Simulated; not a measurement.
A structure relaxed at PBE0-D4/def2-TZVP, charge 0, multiplicity 1:

| atom | x (Å) | y (Å) | z (Å) |
| --- | --- | --- | --- |
| C1 | -1.0398 | 0.0455 | -0.2699 |
| O2 | -0.2492 | 0.9407 | 0.4857 |
| Sb3 | 1.6503 | 0.6483 | 0.7114 |
| F4 | 1.5377 | -1.1449 | 1.3890 |
| H5 | -1.1078 | -0.9340 | 0.2129 |
| H6 | -2.0435 | 0.4700 | -0.3461 |
| H7 | -0.6388 | -0.0921 | -1.2818 |
| H8 | 1.8910 | 0.0665 | -0.9012 |

Question: Give its formula and SMILES.

Answer: CH4FOSb, `C[O][SbH][F]`.

Question: Summarise the bond lengths by kind.

Answer: 1 × C–O 1.413 Å; 3 × C–H 1.092 to 1.097 Å; 1 × O–Sb 1.935 Å; 1 × F–Sb 1.920 Å; 1 × H–Sb 1.731 Å.

All numbers were calculated with an electronic-structure code.

Wall times of runs on this molecule (8 atoms): PBE0-D4/def2-TZVP relaxation, 45 s; PBE0-D4/def2-TZVP vibrational analysis, 1.7 min. They ran on 2 threads (processor not recorded). The program was a development build.
